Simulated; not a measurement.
One change: `N=C(N)N` becomes `N=C(N)Br`.

PBE0-D4/def2-TZVP geometries, multiplicity 1. Each molecule was computed in one conformer, which needn't be the lowest.

Scalar relativity is left out up to krypton. Spin–orbit coupling is left out; it splits and shifts lone-pair levels of the heavy atoms by tenths of an eV.

```
                                                                                  property  `N=C(N)N`
                                                         LUMO energy (PBE/def2-TZVPP) / eV      -0.09
                                        size of the dipole moment (ωB97M-V/def2-TZVPP) / D       2.89
                                                       HOMO–LUMO gap (PBE/def2-TZVPP) / eV       5.36
                                          size of the dipole moment (B3LYP/def2-TZVPP) / D       2.87
                                            zero-point energy (PBE0-D4/def2-TZVP) / kJ/mol      200.7
ideal-gas entropy at 298 K and 1 bar (rigid rotor, harmonic PBE0-D4/def2-TZVP) / J/(mol·K)        280
```

(1) Give the same properties after the change, and the shifts. (Best estimate.)

Answers

(1) The program gave:
| property | `N=C(N)Br` | shift |
| --- | --- | --- |
| LUMO energy (PBE/def2-TZVPP) / eV | -1.10 | -1.01 |
| size of the dipole moment (ωB97M-V/def2-TZVPP) / D | 3.89 | 1.00 |
| HOMO–LUMO gap (PBE/def2-TZVPP) / eV | 5.25 | -0.11 |
| size of the dipole moment (B3LYP/def2-TZVPP) / D | 3.89 | 1.02 |
| zero-point energy (PBE0-D4/def2-TZVP) / kJ/mol | 126.5 | -74.2 |
| ideal-gas entropy at 298 K and 1 bar (rigid rotor, harmonic PBE0-D4/def2-TZVP) / J/(mol·K) | 300 | 20 |

The zero-point energy changes by -74.2 kJ/mol with -6 modes. Dipoles are sizes alone; their direction can turn.

B3LYP here is the variant with VWN-RPA as its local correlation; programs differ in this.

Positive LUMOs are unbound, so they and the gaps depend on the basis.

Wall-clock times of runs on species here (7 to 9 atoms): PBE0-D4/def2-TZVPP single point (2 runs), 1.7 to 2.5 s each; B97M-V/def2-TZVPP single point (2 runs), 4.7 to 7.5 s each; wB97M-V/def2-TZVPP single point (2 runs), 6 to 9 s each; PBE0-D4/def2-TZVP relaxation (2 runs), 15 to 22 s each; PBE0-D4/def2-TZVP vibrational analysis (2 runs), 52 to 93 s each. They ran on 2 to 4 threads of Arm Neoverse V1 (where recorded). Some hosts were shared, so the times are rough. The program was a development build.
